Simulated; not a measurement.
Values are calculated unless marked as measured or tabulated.
Mn13+, 12 electrons, occupied as [He] 2s1 2p6 3s2 3p1 (not the ground configuration). Code: a radial shooting solver on a logarithmic mesh with Libxc functionals. Model: scalar-relativistic Kohn-Sham, PBE, spin-polarised, spherical densities, finite nucleus; open shells are filled with parallel spins first; Fermi nuclear charge, rms radius 3.7057 fm.

Normalised radial functions P(r) = r R(r), r in bohr:

| r | 2p down |
|---|---|
| 0.005521 | 0.0151 |
| 0.006908 | 0.0229 |
| 0.008642 | 0.0348 |
| 0.01081 | 0.0525 |
| 0.01342 | 0.0777 |
| 0.01679 | 0.1159 |
| 0.021 | 0.1712 |
| 0.02628 | 0.2499 |
| 0.03287 | 0.3594 |
| 0.04113 | 0.5072 |
| 0.05145 | 0.6994 |
| 0.06437 | 0.9371 |
| 0.08053 | 1.2121 |
| 0.1007 | 1.5014 |
| 0.126 | 1.7644 |
| 0.1577 | 1.9444 |
| 0.1973 | 1.9810 |
| 0.2468 | 1.8340 |
| 0.3088 | 1.5108 |
| 0.3863 | 1.0790 |
| 0.4794 | 0.6608 |
| 0.5998 | 0.3222 |
| 0.7504 | 0.1205 |
| 0.9388 | 0.0322 |
| 1.175 | 0.0057 |
| 1.469 | 0.0006 |
| 1.838 | 0.0000 |
| 2.3 | 0.0000 |

2p down: eigenvalue -1042.4 eV, 0 radial nodes, <r> = 0.240 bohr, 90 % of the charge inside 0.392 bohr.

Cost: the calculation behind this took 0.16 s (wall time) on one thread (processor not recorded).
